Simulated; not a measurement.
All-electron atom: H I in 1s1. All-electron calculation, scalar-relativistic Kohn-Sham, LDA (Slater exchange, VWN5 correlation), spin-polarised, spherical densities, point nucleus; open shells are filled with parallel spins first. Program: a radial shooting solver on a logarithmic mesh with Libxc functionals.

Radial electron density D(r) = 4 pi r^2 rho(r):

r (bohr)  D(r) (e/bohr)
0.08604         0.02367
0.0932          0.02737
0.1002          0.03117
0.1085          0.03597
0.1166          0.04087
0.1263          0.04704
0.1357          0.05330
0.1471          0.06113
0.1593          0.06999
0.1712          0.07891
0.1855          0.08998
0.1993           0.1010
0.2159           0.1147
0.232            0.1282
0.2513           0.1447
0.2723           0.1627
0.2926           0.1804
0.317            0.2015
0.3406           0.2218
0.369            0.2458
0.3965           0.2685
0.4296           0.2948
0.4653           0.3219
0.5001           0.3466
0.5417           0.3740
0.5822           0.3983
0.6307           0.4240
0.6778           0.4457
0.7342           0.4672
0.7954           0.4854
0.8547           0.4982
0.9259           0.5078
0.995            0.5116
1.078            0.5101
1.158            0.5032
1.255            0.4892
1.359            0.4686
1.461            0.4447
1.583            0.4129
1.701            0.3803
1.842            0.3407
1.98             0.3030
2.145            0.2605
2.323            0.2185
2.497            0.1824
2.705            0.1454
2.907            0.1155
3.149           0.08674
3.384           0.06508
3.666           0.04566
3.971           0.03078
4.268           0.02082
4.623           0.01291
4.968          0.008053
5.382          0.004538
5.784          0.002583
6.265          0.001306

D(r) has 1 maximum, at r = 1.02 bohr.

Cost: the calculation behind this took 0.05 s of wall time on one thread (processor not recorded).
